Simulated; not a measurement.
Task: Ionisation ladder of hassium, from Hs I to Hs XVII. Each ion is in the ground configuration listed by NIST, and IE = E(next ion) - E(this ion). Method: scalar-relativistic Kohn-Sham, LDA (Slater exchange, VWN5 correlation), spin-polarised, spherical densities, finite nucleus; open shells are filled with parallel spins first (spin-orbit coupling, left out, can overturn this in heavy ions); Fermi nuclear charge, rms radius 5.97 fm (estimated from 0.836 A^(1/3) + 0.57 fm); computed with a radial shooting solver on a logarithmic mesh with Libxc functionals.

species      configuration  IE, Delta-SCF (eV)  -e(HOMO) (eV)     HOMO  <r> HOMO (bohr)
Hs I     [Rn] 5f14 6d6 7s2               8.426          4.272  6d down             2.14
Hs II    [Rn] 5f14 6d5 7s2              18.386         14.696  7s down             2.66
Hs III   [Rn] 5f14 6d5 7s1              29.940         24.511    6d up             1.88
Hs IV    [Rn] 5f14 6d4 7s1              39.355         34.864    7s up             2.35
Hs V         [Rn] 5f14 6d4              51.802         45.722    6d up             1.75
Hs VI        [Rn] 5f14 6d3              64.400         58.037    6d up             1.69
Hs VII       [Rn] 5f14 6d2                   ?         70.918    6d up             1.64
Hs VIII      [Rn] 5f14 6d1              91.042         84.268    6d up             1.59
Hs IX            [Rn] 5f14              160.21         148.29       5f            0.788
Hs X             [Rn] 5f13              184.53         168.46  6p down             1.20
Hs XI            [Rn] 5f12                   ?         188.81  6p down             1.18
Hs XII           [Rn] 5f11              235.47         209.71  6p down             1.16
Hs XIII          [Rn] 5f10              262.00         231.14  6p down             1.14
Hs XIV            [Rn] 5f9              289.19         253.08  6p down             1.12
Hs XV             [Rn] 5f8              317.01         275.50  6p down             1.10
Hs XVI            [Rn] 5f7                   ?         298.39  6p down             1.08
Hs XVII           [Rn] 5f6                   ?         322.29  6p down             1.07

Estimate the withheld Delta-SCF values.

Result: Hs VII: 77.515 eV (NIST 78.1); Hs XI: 209.64 eV (NIST 206); Hs XVI: 351.99 eV (NIST 351); Hs XVII: 381.43 eV (NIST 371).

Timing: 18 timed runs behind this took 0.34 to 4.1 s of wall time each (median 0.36 s), on one thread (processor not recorded).
